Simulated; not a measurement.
Results of a calculation; reference values are marked as such.
Species: P4+. Configuration: [Ne] 3s1 (the NIST ground configuration).

Code: a radial shooting solver on a logarithmic mesh with Libxc functionals. Model: Dirac Kohn-Sham, PBE, spin-unpolarised, spherical densities, point nucleus.

Energy parts (eV):
part                      energy
total                  -9193.027
kinetic                 9229.448
electron-nucleus      -21309.538
Hartree                 3475.485
exchange-correlation    -588.422

Orbitals (lengths in bohr, moments of r in powers of bohr; <r^-3> diverges for s and p1/2):
| orbital | occ. | eigenvalue (eV) | <r^-3> | <r^4> |
|---|---|---|---|---|
| 1s1/2 | 2 | -2142.568 | - | 0.0005396 |
| 2s1/2 | 2 | -230.0911 | - | 0.1843 |
| 2p1/2 | 2 | -181.4055 | - | 0.1793 |
| 2p3/2 | 4 | -180.4758 | 63.69 | 0.1821 |
| 3s1/2 | 1 | -58.4623 | - | 12.94 |
| 3p1/2 | 0 | -47.7070 | - | 18.50 |
| 3p3/2 | 0 | -47.5956 | 7.652 | 18.66 |
| 3d3/2 | 0 | -33.2516 | 0.5012 | 33.01 |
| 3d5/2 | 0 | -33.2449 | 0.4999 | 33.04 |
| 4s1/2 | 0 | -25.4628 | - | 223.6 |

The highest occupied level is 3s1/2 at -58.462 eV. For comparison, the ionisation energy in NIST's Atomic Spectra Database is 65.025 eV (measured). In exact Kohn-Sham theory the highest level is minus the ionisation energy, but local and semilocal functionals leave it too shallow, through self-interaction and a potential that decays too fast; potentials with the right tail come closer. Summed over all electrons, <r^2> = 5.313 bohr^2, which gives a Langevin (diamagnetic) susceptibility term of -4.21 x 10^-6 cm^3/mol. The density falls to 0.001 e/bohr^3 at r = 2.76 bohr.

Beside tabulated values, note that spin-unpolarised runs miss the spin-polarisation part of the exchange energy of open shells.

The calculation behind this needed 0.08 s of wall time on one thread (processor not recorded).
